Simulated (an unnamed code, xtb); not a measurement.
Relative energy of two structures of C2HOSn+

We compare a, `O[C+]=[C]=[Sn]`, a singlet, with b, a singlet given by its coordinates. Both are isolated ions in the gas phase, relaxed with PBE0-D3(BJ)/def2-SVP; the shapes shown needn't be the lowest conformers.

a (Å):

```yaml
atoms:
  - { symbol: C, position_ang: [0.1086, 0.1203, -0.4596] }
  - { symbol: C, position_ang: [0.7528, -0.4473, 0.4341] }
  - { symbol: O, position_ang: [-0.6067, 0.7199, -1.3032] }
  - { symbol: Sn, position_ang: [1.7079, -1.3382, 1.9986] }
  - { symbol: H, position_ang: [-0.2669, 0.7065, -2.2169] }
```

b (Å):

```xyz
5

C    -1.0374   -0.3850   -0.7413
C    -0.4943   -1.1852   -1.6635
O    -1.5100    0.2474    0.0855
Sn   -0.2240   -3.2502   -1.4953
H    -0.1612   -0.7029   -2.5954
```

Close contacts (Å): C1–C2 1.34, C1–O3 1.14, C2–Sn4 2.09, C2–H5 1.10.

Question: Which of the two would you expect CCSD(T)/def2-TZVPP electronic energies to favour?

Answer: Structure b; the calculation gives E(b) − E(a) = −110.5 kJ/mol.

The same difference at several levels:

```json
{"level": "GFN2-xTB", "geometry": "GFN2-xTB", "E(b) − E(a) (kJ/mol)": "−54.3", "departure from the last row (kJ/mol)": "+56.2", "job, with rough time for the two": "optimisation"}
{"level": "HF/STO-3G", "geometry": "GFN2-xTB", "E(b) − E(a) (kJ/mol)": "−85.1", "departure from the last row (kJ/mol)": "+25.4", "job, with rough time for the two": "single point, 2.7 s"}
{"level": "r2SCAN-D4/def2-SVP", "geometry": "GFN2-xTB", "E(b) − E(a) (kJ/mol)": "−118.8", "departure from the last row (kJ/mol)": "−8.4", "job, with rough time for the two": "single point, 5.4 s"}
{"level": "PBE0-D3(BJ)/def2-SVP", "geometry": "PBE0-D3(BJ)/def2-SVP", "E(b) − E(a) (kJ/mol)": "−118.1", "departure from the last row (kJ/mol)": "−7.7", "job, with rough time for the two": "optimisation, 86 s"}
{"level": "HF/def2-TZVPP", "geometry": "PBE0-D3(BJ)/def2-SVP", "E(b) − E(a) (kJ/mol)": "−112.0", "departure from the last row (kJ/mol)": "−1.6", "job, with rough time for the two": "part of the CCSD(T) run"}
{"level": "MP2/def2-TZVPP", "geometry": "PBE0-D3(BJ)/def2-SVP", "E(b) − E(a) (kJ/mol)": "−111.0", "departure from the last row (kJ/mol)": "−0.5", "job, with rough time for the two": "part of the CCSD(T) run"}
{"level": "CCSD(T)/def2-TZVPP", "geometry": "PBE0-D3(BJ)/def2-SVP", "E(b) − E(a) (kJ/mol)": "−110.5", "departure from the last row (kJ/mol)": "", "job, with rough time for the two": "single point, 3 min"}
```

None of the levels shown reverses the order. The largest departure from CCSD(T)/def2-TZVPP is that of GFN2-xTB, 56.2 kJ/mol.

With harmonic frequencies from PBE0-D3(BJ)/def2-SVP (ideal gas, rigid rotor, one conformer each, 298.15 K, 1 atm): on the last row, ΔE + ΔZPE = −110.6, ΔH = −112.3, ΔG = −111.5 kJ/mol.

The correlated steps freeze 7 core orbitals; the filled d shell of Sn is correlated, in a basis made for valence electrons. Atoms past krypton carry core potentials in the def2 sets, other sets are all-electron and non-relativistic, and no spin–orbit term is included. Mirror images aren't counted in ΔG. Programs: unnamed code, xtb 6.7.1; the last row on 1 thread of Intel(R) Xeon(R) Processor @ 2.50GHz (Skylake/Cascade Lake) on a shared host.
